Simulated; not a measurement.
The numbers below are computed, except where a source is named.
Trend from Rf4+ to Hs4+: ionisation energy by Delta-SCF between NIST ground configurations, and size. Code: a radial shooting solver on a logarithmic mesh with Libxc functionals. Model: scalar-relativistic Kohn-Sham, PBE, spin-polarised, spherical densities, finite nucleus; open shells are filled with parallel spins first (spin-orbit coupling, left out, can overturn this in heavy ions); Fermi nuclear charge, rms radius of each element as measured or else 0.836 A^(1/3) + 0.57 fm.

species  configuration  configuration of the ion  IE (eV)  NIST (eV)       kind  -e(HOMO) (eV)  outermost  <r> outermost (bohr)
Rf4+         [Rn] 5f14                 [Rn] 5f13   65.644         64     theory    56.286 (5f)         6p                  1.42
Db4+     [Rn] 5f14 6d1                 [Rn] 5f14   44.007         43     theory    38.502 (6d)         6d                  1.95
Sg4+     [Rn] 5f14 6d2             [Rn] 5f14 6d1   46.604       47.2  semi-emp.    40.912 (6d)         6d                  1.88
Bh4+     [Rn] 5f14 6d3             [Rn] 5f14 6d2   49.125       49.0  semi-emp.    43.249 (6d)         6d                  1.81
Hs4+     [Rn] 5f14 6d4             [Rn] 5f14 6d3   51.577       51.2  semi-emp.    45.521 (6d)         6d                  1.75

Reference values: NIST Atomic Spectra Database (exp. = measured, semi-emp. = semi-empirical, theory = theoretical value adopted there). Open shells are spherical and high-spin; term and fine-structure splittings are not resolved. Spin-orbit splitting is averaged out at the scalar-relativistic level.

Time and hardware: 10 timed runs behind this took 0.36 to 0.41 s of wall time each (median 0.39 s), on one thread (processor not recorded).
